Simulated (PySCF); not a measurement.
**Deuteron quadrupole couplings in `C=CS[SiH2]SC`**

Species: C3H8S2Si.
Structure used (GFN2-xTB), in Å, numbered top down from 1:
```
atom  x, y, z in Å
C1    -3.7707    0.0674    0.0083
C2    -2.4898   -0.0079    0.3221
S3    -1.2442    0.8655   -0.5665
Si4    0.4812    0.0378    0.3793
S5     2.1827    0.8966   -0.5602
C6     3.4654    0.0178    0.3820
H7    -4.1103    0.6686   -0.8165
H8    -4.5149   -0.4699    0.5700
H9    -2.1268   -0.6029    1.1445
H10    0.4746    0.3705    1.8020
H11    0.4874   -1.4120    0.2054
H12    3.3944   -1.0478    0.1918
H13    3.3487    0.2221    1.4408
H14    4.4217    0.3936    0.0347
```

Level: PBE0/pcSseg-1 (PySCF, non-relativistic); Q(2H) = 0.00286 b; rigid geometry, the same for H and D, with no vibrational averaging.

Question: Rank these positions by the coupling χzz of a deuteron there, largest first.
A. H13 (methyl hydrogen)
B. H10 (Si–H hydrogen)
C. H7 (vinylic hydrogen)
D. H9 (vinylic hydrogen)

Answer: C (227 kHz), D (222 kHz), A (212 kHz), B (108 kHz).

Tabulate Vzz, the asymmetry η and χzz = 234.96 MHz × Q × Vzz for every hydrogen position.

```
atom  bonded to  bond length (Å)  Vzz (au)     η  χzz (kHz)
  H7         C1            1.076    0.3374  0.07        227
  H8         C1            1.076    0.3397  0.06        228
  H9         C2            1.078    0.3297  0.10        222
 H10        Si4            1.461    0.1614  0.04        108
 H11        Si4            1.460    0.1620  0.03        109
 H12         C6            1.085    0.3148  0.03        212
 H13         C6            1.085    0.3151  0.04        212
 H14         C6            1.085    0.3173  0.05        213
```

Average by the element that carries the hydrogen.

on C: 219 kHz over 6 positions, mean bond length 1.081 Å; on Si: 109 kHz over 2 positions, mean bond length 1.461 Å.

A static deuteron (I = 1) shows a doublet split by (3/2)χ, (3/4)χ(1 + η) and (3/4)χ(1 − η) with the field along z, y and x of the gradient. What are these for H7?

With |χ| = 226.7 kHz and η = 0.067: 340, 182 and 159 kHz, to first order and without motion.

The structure is a single GFN2-xTB conformer in the gas phase; no vibrational or solvent corrections. GFN2-xTB bond lengths can be off by several hundredths of an ångström, more for odd bonds, and the gradients follow them. With a basis this small, the couplings can be 20 % off.

The PBE0/pcSseg-1 NMR shielding run behind this (14 atoms in its input) took 33 s of wall time on one thread of Arm Neoverse V1, with a peak memory of 0.74 GiB. The host was shared with other jobs, which can slow a run.
